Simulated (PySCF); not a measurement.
Species: `CCc1ccccc1N`. The columns A, B, C and D hold Mulliken, IAO, Hirshfeld and ESP-fitted charges (e) of one PBE0/pcSseg-1 density (PySCF), in a shuffled order. Coordinates in Å (GFN2-xTB); the density's dipole moment is (1.15, 0.75, 1.17) D.

| atom | x | y | z | A | B | C | D |
| --- | --- | --- | --- | --- | --- | --- | --- |
| C1 | 2.474 | 0.360 | -0.233 | -0.245 | -0.119 | -0.413 | -0.261 |
| C2 | 1.209 | 0.794 | -0.979 | +0.026 | -0.069 | -0.259 | -0.149 |
| C3 | -0.006 | 0.063 | -0.472 | -0.126 | -0.014 | -0.039 | -0.255 |
| C4 | -0.431 | -1.092 | -1.111 | -0.157 | -0.056 | -0.151 | -0.043 |
| C5 | -1.531 | -1.805 | -0.670 | -0.256 | -0.075 | -0.186 | -0.074 |
| C6 | -2.231 | -1.356 | 0.436 | -0.085 | -0.056 | -0.147 | -0.068 |
| C7 | -1.822 | -0.212 | 1.091 | -0.374 | -0.080 | -0.202 | -0.065 |
| C8 | -0.709 | 0.508 | 0.657 | +0.429 | +0.048 | +0.115 | +0.101 |
| N9 | -0.369 | 1.685 | 1.302 | -0.879 | -0.195 | -0.511 | -0.430 |
| H10 | 2.629 | -0.710 | -0.357 | +0.084 | +0.039 | +0.145 | +0.118 |
| H11 | 3.345 | 0.884 | -0.621 | +0.070 | +0.040 | +0.139 | +0.114 |
| H12 | 2.395 | 0.565 | 0.833 | +0.043 | +0.034 | +0.130 | +0.104 |
| H13 | 1.337 | 0.575 | -2.041 | +0.044 | +0.043 | +0.141 | +0.124 |
| H14 | 1.069 | 1.873 | -0.882 | +0.032 | +0.036 | +0.133 | +0.120 |
| H15 | 0.116 | -1.437 | -1.978 | +0.158 | +0.045 | +0.143 | +0.060 |
| H16 | -1.841 | -2.701 | -1.188 | +0.155 | +0.043 | +0.147 | +0.078 |
| H17 | -3.095 | -1.898 | 0.792 | +0.140 | +0.048 | +0.150 | +0.082 |
| H18 | -2.366 | 0.142 | 1.957 | +0.181 | +0.041 | +0.139 | +0.081 |
| H19 | -0.770 | 1.802 | 2.219 | +0.367 | +0.128 | +0.265 | +0.178 |
| H20 | 0.594 | 1.972 | 1.241 | +0.394 | +0.120 | +0.262 | +0.183 |

**Question.** Which column most likely holds the ESP-fitted charges?

**Answer.** A. Σ q r misses the density's dipole by 0.04 D (A), 0.29 D (C), 0.68 D (B), 1.13 D (D). Charges fitted to the outside potential are the only set here that is tied to the molecule's multipoles.

**Question.** And the Hirshfeld charges?

**Answer.** B. The mean sizes are 0.066 e (B), 0.134 e (D), 0.191 e (C), 0.212 e (A), and Hirshfeld charges are commonly the smallest of these schemes.

As computed, A = ESP-fitted, B = Hirshfeld, C = IAO, D = Mulliken. Hydrogens on carbon: ESP-fitted +0.03 to +0.18, Hirshfeld +0.03 to +0.05, IAO +0.13 to +0.15, Mulliken +0.06 to +0.12 e.

The IAO scheme counts the electrons in orthogonalised intrinsic atomic orbitals, a minimal basis polarised so that it spans the occupied orbitals exactly. The Mulliken scheme counts on each atom the diagonal of the density matrix times the overlap matrix over that atom's basis functions.

Isolated species at its GFN2-xTB geometry (one conformer only).

Conformer computed: `[CH3:1][CH2:2][c:3]1[cH:4][cH:5][cH:6][cH:7][c:8]1[NH2:9]`: C1–C2–C3–C4 -94°, H–N9–C8–C7 18°, H–N9–C8–C7 156°.

Timing: the PBE0/pcSseg-1 NMR shielding run behind this (20 atoms in its input) needed 42 s on one thread (processor not recorded).
